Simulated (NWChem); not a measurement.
Molecule: C$_{4}$H$_{5}$NO; SMILES O=CC1=NCC1

```xyz
11

O      0.3233    -2.3255     0.0000
C     -0.5151    -1.4615     0.0000
C     -0.1882    -0.0186     0.0000
N     -1.0416     0.9475     0.0000
C      0.0659     1.9265     0.0000
C      1.0890     0.7637     0.0000
H     -1.6128    -1.6766     0.0000
H      0.0539     2.5697    -0.8943
H      0.0539     2.5697     0.8943
H      1.7180     0.6585    -0.8965
H      1.7180     0.6585     0.8965
```
Atoms are numbered in this order, from 1.

Level: PBE0/def2-SVP (NWChem), optimised geometry, unscaled harmonic frequencies. 

Task: List the harmonic frequencies with IR intensities, and the thermochemistry.

Result: 
```
frequency (cm⁻¹)  IR intensity (km/mol)
----------------  ---------------------
131                                 5.6
192                                16.8
262                                15.4
400                                 0.0
546                                 1.4
741                                35.0
759                                 1.9
927                                 6.2
965                                 6.4
987                                 0.1
1026                                6.5
1065                                0.1
1106                                1.1
1152                                0.1
1196                               28.2
1257                                4.0
1365                                2.4
1393                                7.0
1425                                8.0
1463                                7.7
1707                                7.5
1864                              170.0
2957                               81.8
3081                               15.0
3100                                4.0
3146                                4.8
3167                                3.6
```

- zero-point energy = 53.4 kcal/mol
- thermal correction to the enthalpy at 298.15 K (with zero-point energy) = 57.5 kcal/mol
- heat capacity Cv = 18.9 cal/(mol K)
- entropy at 298.15 K and 1 atm (symmetry number 1) = 74.8 cal/(mol K)
- dipole moment = 2.34 D

Rigid rotor and harmonic oscillator.
